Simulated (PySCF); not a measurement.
C₃H₇O₂, charge -1, singlet, geometry from GFN2-xTB (a state made from the parent by changing its charge) (in this run its highest filled SCF level lies above zero, so its values depend strongly on the basis, on diffuse functions most of all), with bond 12-4 at 1.3 times its length. Base run: DF-PBE0/cc-pVDZ in PySCF.

PySCF was given this input:
```python
from pyscf import gto, scf, dft

mol = gto.M(
    atom='''
C     1.97773645    0.37732039    0.06576678
O     1.17788326   -0.60494902   -0.51743340
C    -0.19546229   -0.21479237   -0.66583173
C    -1.02995615    0.04689024    0.64236821
O    -2.29363174    0.24498665    0.40611482
H     1.89310648    1.33391365   -0.47278045
H     1.71951790    0.55392028    1.11650170
H     3.01068901    0.02232612    0.00599687
H    -0.66224896   -1.04470813   -1.20093556
H    -0.24875420    0.68322052   -1.30180775
H    -0.79392121   -0.85256159    1.31869963
H    -0.34921532    1.19113495    1.32966067
''',
    basis='cc-pvdz',
    charge=-1,
    verbose=4,
)

mf = dft.RKS(mol)
mf.xc = 'pbe0'
mf = mf.density_fit(auxbasis='def2-universal-jkfit')
mf.kernel()
mf.analyze()
```

The base run was repeated with changes; each row names its change, and settings that it needs were set with it.

```csv
change,ΔE vs base (µEh),SCF cycles,outcome
base,0.0,12,converged
diis_space = 12,0.0,12,converged
conv_tol = 1e-12,0.0,18,converged
diis = off; damp = 0.6 (with mf.diis_start_cycle = 200; with mf.max_cycle = 150),0.0,19,converged
conv_tol = 1e-7,0.0,10,converged
diis_space = 20,0.0,12,converged
conv_tol = 1e-4,1.1,8,converged
diis_space = 4,0.0,14,converged
conv_tol = 1e-11,0.0,14,converged
init_guess = 1e,0.0,17,converged
DIIS = EDIIS,-,50,not converged
init_guess = atom,0.0,12,converged
solver = newton; init_guess = 1e,0.0,-,converged
```
